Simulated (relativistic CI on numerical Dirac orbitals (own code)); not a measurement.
Electric-dipole lines of At XXV

Computed by Dirac-Coulomb-Breit CI, orbitals from a KLI potential per configuration, model QED, unscaled Slater integrals (own radial code, finite nucleus).

CI space (outside the closed core [Kr] 4d10): 4f14 5s, 4f14 5p, 4f13 5s2, 4f14 5d, 4f12 5s 5p2, 4f13 5s 5p, 4f12 5s2 5p, 4f13 5p2, 4f14 5f, 4f12 5s 5d2, 4f14 5g, 4f12 5s2 5d, 4f13 5p 5d, 4f13 5s 5d, 4f12 5s 5p 5d, 4f14 6s. Levels of other configurations are missing.

```
λ vac (Å)                    Lower                      Upper   A (s⁻¹)        gf  Branching (%)
   47.903       4f14 5s 2S_1/2 [1]   4f13 5s 5d 2P°_3/2 [159]  6.16e+11  8.48e-01           64.3
   93.172    4f13 5s 5p 4D_7/2 [6]   4f13 5s 5d 4F°_7/2 [112]  2.42e+11  2.52e+00           61.9
   93.475    4f13 5s 5p 4D_7/2 [6]  4f12 5s2 5p 2H°_9/2 [108]  1.23e+11  1.62e+00           47.7
   94.503   4f13 5s 5p 4G_5/2 [10]   4f13 5s 5d 4H°_7/2 [133]  3.27e+11  3.51e+00           72.0
   94.565    4f13 5s 5p 2G_7/2 [7]   4f13 5s 5d 2G°_7/2 [119]  2.33e+11  2.50e+00           52.0
   94.587   4f13 5s 5p 2G_7/2 [12]   4f13 5s 5d 2F°_7/2 [155]  1.80e+11  1.94e+00           44.8
   94.892    4f13 5s 5p 2G_7/2 [7]   4f13 5s 5d 4F°_9/2 [118]  1.83e+11  2.47e+00           41.9
   95.154    4f13 5s 5p 2D_5/2 [9]   4f13 5s 5d 2G°_7/2 [119]  1.80e+11  1.95e+00           40.0
   95.163    4f13 5s 5p 4G_9/2 [8]   4f13 5s 5d 4F°_9/2 [118]  2.14e+11  2.90e+00           49.0
   95.244    4f13 5s 5p 4D_7/2 [6]    4f13 5s 5d 4P°_5/2 [99]  2.42e+11  1.97e+00           62.5
   95.502    4f13 5s 5p 2D_5/2 [9]   4f13 5s 5d 4F°_5/2 [117]  3.35e+11  2.75e+00           73.4
   96.210   4f13 5s 5p 2G_7/2 [12]   4f13 5s 5d 2H°_9/2 [143]  4.04e+11  5.60e+00           92.3
   96.300    4f13 5s 5p 4G_9/2 [8]  4f13 5s 5d 4H°_11/2 [109]  4.45e+11  7.43e+00           98.2
   96.825    4f13 5s 5p 2D_5/2 [9]   4f13 5s 5d 2P°_3/2 [107]  3.18e+11  1.79e+00           94.3
   97.961      4f14 5p 2P°_1/2 [2]        4f14 5d 2D_3/2 [31]  3.84e+11  2.21e+00           91.4
   122.35     4f13 5s2 2F°_7/2 [3]     4f13 5s 5p 2F_7/2 [26]  2.74e+11  4.92e+00           99.1
   122.37     4f13 5s2 2F°_5/2 [4]     4f13 5s 5p 2F_5/2 [29]  2.78e+11  3.74e+00           99.5
   123.37   4f13 5s 5p 2G_9/2 [25]   4f13 5s 5d 2G°_9/2 [185]  1.76e+11  4.01e+00           32.9
   123.97    4f13 5s 5p 4D_7/2 [6]      4f13 5p2 4F°_9/2 [57]  1.31e+11  3.01e+00           63.5
   124.00   4f13 5s 5p 2F_7/2 [26]     4f13 5p2 2F°_7/2 [186]  4.07e+11  7.50e+00           82.6
   124.02   4f13 5s 5p 2D_5/2 [24]   4f13 5s 5d 2D°_5/2 [184]  2.64e+11  3.65e+00           50.3
   124.22  4f13 5s 5p 4G_11/2 [14]  4f13 5s 5d 4G°_11/2 [152]  8.82e+10  2.45e+00           36.7
   124.28   4f13 5s 5p 2F_5/2 [29]     4f13 5p2 2F°_5/2 [193]  3.91e+11  5.43e+00           82.0
   124.34     4f13 5s2 2F°_5/2 [4]     4f13 5s 5p 2G_7/2 [28]  2.58e+11  4.79e+00           98.8
   124.47     4f13 5s2 2F°_7/2 [3]     4f13 5s 5p 2G_9/2 [25]  2.55e+11  5.93e+00          100.0
   124.63     4f13 5s2 2F°_7/2 [3]     4f13 5s 5p 2D_5/2 [24]  2.45e+11  3.42e+00           99.4
   124.63    4f13 5s 5p 4G_9/2 [8]      4f13 5p2 2G°_9/2 [64]  7.02e+10  1.63e+00           49.7
   125.00   4f13 5s 5p 2D_5/2 [24]   4f13 5s 5d 2P°_3/2 [183]  4.06e+11  3.81e+00           51.8
   125.15   4f13 5s 5p 2F_5/2 [29]   4f13 5s 5d 2G°_7/2 [192]  2.87e+11  5.40e+00           53.1
   125.42     4f13 5s2 2F°_5/2 [4]     4f13 5s 5p 2D_3/2 [27]  2.48e+11  2.34e+00           94.7
   125.42   4f13 5s 5p 2G_7/2 [28]   4f13 5s 5d 2H°_9/2 [189]  4.40e+11  1.04e+01           84.4
   125.53   4f13 5s 5p 2F_7/2 [26]   4f13 5s 5d 2G°_9/2 [185]  2.61e+11  6.17e+00           48.9
   125.70   4f13 5s 5p 2G_9/2 [25]  4f13 5s 5d 2H°_11/2 [182]  4.31e+11  1.23e+01           83.1
   126.29   4f13 5s 5p 2D_5/2 [24]     4f13 5p2 2F°_7/2 [181]  1.76e+11  3.36e+00           46.1
   126.45  4f13 5s 5p 4G_11/2 [14]    4f13 5p2 4G°_11/2 [141]  1.11e+11  3.20e+00           59.9
   127.06   4f13 5s 5p 4F_7/2 [17]   4f13 5s 5d 2G°_9/2 [153]  1.81e+11  4.37e+00           71.9
   127.46   4f13 5s 5p 2G_9/2 [21]  4f13 5s 5d 2H°_11/2 [171]  2.31e+11  6.75e+00           97.3
   127.48   4f13 5s 5p 4F_9/2 [18]  4f13 5s 5d 4G°_11/2 [152]  1.49e+11  4.36e+00           62.0
   127.55  4f13 5s 5p 4G_11/2 [14]  4f13 5s 5d 4H°_13/2 [138]  2.35e+11  8.03e+00          100.0
   127.77    4f13 5s 5p 4G_9/2 [8]     4f13 5p2 2H°_11/2 [60]  9.28e+10  2.72e+00           78.5
   127.94   4f13 5s 5p 2G_7/2 [12]      4f13 5p2 2H°_9/2 [68]  8.99e+10  2.21e+00           76.5
   129.01   4f13 5s 5p 4F_9/2 [18]   4f13 5s 5d 2G°_9/2 [145]  1.05e+11  2.62e+00           54.4
   129.52       4f14 5s 2S_1/2 [1]        4f14 5p 2P°_3/2 [5]  1.64e+11  1.65e+00          100.0
   133.98      4f14 5p 2P°_3/2 [5]        4f14 5d 2D_5/2 [33]  2.13e+11  3.45e+00           99.2
   212.38    4f13 5s 5p 4G_9/2 [8]      4f13 5p2 2F°_7/2 [30]  3.17e+10  1.72e+00           43.7
```

Terms are leading LS components. Brackets give the number of a level in order of energy, since labels repeat. The list gives strong lines, with weight on those to low levels, without lines whose two gauges differ by over a factor of 2.5, among the lowest 200 of 2847 levels, so that lines to higher ones, which can be the strongest, are missing. Levels whose partners in the same complex of configurations lie outside the list can be far off, and so can their lines. Rates are taken at the computed energies, electric ones in the length gauge.

At this charge transitions that keep the count of f electrons are usually good to a few per cent. Levels that differ in their count of f electrons can be misplaced by several ten thousand cm⁻¹, since the correlation energy of f electrons is missing or only estimated; rates across such gaps can be off by orders of magnitude.

LS names give the leading component of a level, which can be under half, so a name can repeat, a term be missing and a line seem to break the LS rules.

Cost: the run behind this took 3.1 s of wall time on one thread (processor not recorded).
